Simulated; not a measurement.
Reactions of `C[SiH](O)[SiH3]`.

Program: an electronic-structure code. Geometries: PBE0-D4/def2-TZVP. ΔE: electronic, gas phase. CBS: MP2 limit from def2 TZ/QZ plus the TZ coupled-cluster correction, frozen cores. This one scheme is used for every species. DFT in def2-TZVPP. Elements past krypton have def2 core potentials. For Br, Ge, I outer-core shells are correlated without core-valence functions, which leaves a few kJ/mol of doubt a bond. Scalar relativity is left out up to krypton. Each species was taken in one conformer, which may not be the lowest.

```
                                                                                       reaction  B2PLYP (kcal/mol)  CCSD(T)/CBS(def2) (kcal/mol)
`C[SiH](O)[SiH3]` + `[CH3][Ge]([OH])([OH])[Cl]` → `C[O][Ge]([CH3])([OH])[Cl]` + `O[SiH2][SiH3]`               23.4                          24.4
                                         `C[SiH](O)[SiH3]` + `OPS` → `OP([SiH3])S` + `C[SiH2]O`               -3.7                          -3.7
                           `C[SiH](O)[SiH3]` + `O[SiH](O)Br` → `O[SiH](Br)O[SiH3]` + `C[SiH2]O`              -27.2                         -26.6
                                                   `C[SiH](O)[SiH3]` + HI → `C[SiH](O)I` + SiH₄              -26.1                         -26.5
                                     `C[SiH](O)[SiH3]` + `CB(O)S` → `CB(S)O[SiH3]` + `C[SiH2]O`              -22.7                         -21.8
```

Largest T1 diagnostic: 0.014, for `OP([SiH3])S`.

Wall times of runs on species here (2 to 13 atoms): PBE0-D4/def2-TZVPP single point (14 runs), 0.35 to 7.5 s each on 2 to 4 threads, plus one NVIDIA H100 GPU for one of the runs; PBE0-D4/def2-TZVP vibrational analysis (12 runs), 3.6 s to 3.1 min each on 2 to 4 threads. They ran on various AMD EPYC and Arm Neoverse processors (where recorded). Some hosts and some GPUs were shared with other jobs. The program was a development build.
